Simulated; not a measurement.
C2H7Si2, SMILES `C=C[SiH][SiH3]` radical. Charge 0, multiplicity 2. All single points use the PBE0-D4/def2-TZVP geometry. It is one conformer, not always the lowest.

```xyz
11

C     1.773    0.069    0.880
C     0.616   -0.321    1.430
Si   -1.045   -0.026    0.699
Si   -1.107    0.324   -1.598
H     1.813    0.566   -0.085
H     2.727   -0.095    1.371
H     0.654   -0.803    2.406
H    -2.058   -0.983    1.221
H    -0.165    1.421   -1.952
H    -0.727   -0.883   -2.384
H    -2.482    0.732   -1.988
```

(1) What is the dipole moment at r2SCAN/def2-TZVPP? (Estimate.)

(2) And with PBE, B3LYP, ωB97M-V? (An estimate is asked.)

(3) Give the Mulliken charges with r2SCAN, B3LYP, ωB97M-V in def2-TZVPP. (An estimate is asked.)

Answers

(1) The program gave: 0.72 D, with components (0.65, -0.09, 0.30) D in this frame, pointing from negative to positive charge.

(2) The calculation gave: PBE 0.72 D, B3LYP 0.73 D, ωB97M-V 0.74 D.

(3) The calculation gave: 
| atom | r2SCAN | B3LYP | ωB97M-V |
| --- | --- | --- | --- |
| C1 | -0.13 | -0.19 | -0.18 |
| C2 | -0.21 | -0.19 | -0.20 |
| Si3 | 0.17 | 0.15 | 0.09 |
| Si4 | 0.18 | 0.15 | 0.05 |
| H5 | 0.07 | 0.09 | 0.09 |
| H6 | 0.08 | 0.11 | 0.11 |
| H7 | 0.08 | 0.10 | 0.10 |
| H8 | -0.06 | -0.06 | -0.01 |
| H9 | -0.06 | -0.06 | -0.02 |
| H10 | -0.06 | -0.05 | -0.02 |
| H11 | -0.06 | -0.05 | -0.02 |

B3LYP here is the variant with VWN-RPA as its local correlation; programs differ in this.

Wall times of runs on this molecule (11 atoms): PBE0-D4/def2-TZVPP single point, 3.3 s; B97M-V/def2-TZVPP single point, 6.5 s; wB97M-V/def2-TZVPP single point, 8.5 s; PBE0-D4/def2-TZVP relaxation, 14 s; PBE0-D4/def2-TZVP vibrational analysis, 82 s. They ran on 4 threads of Intel Xeon 6975P-C. The hosts were shared, so the times are rough. The program was a development build.
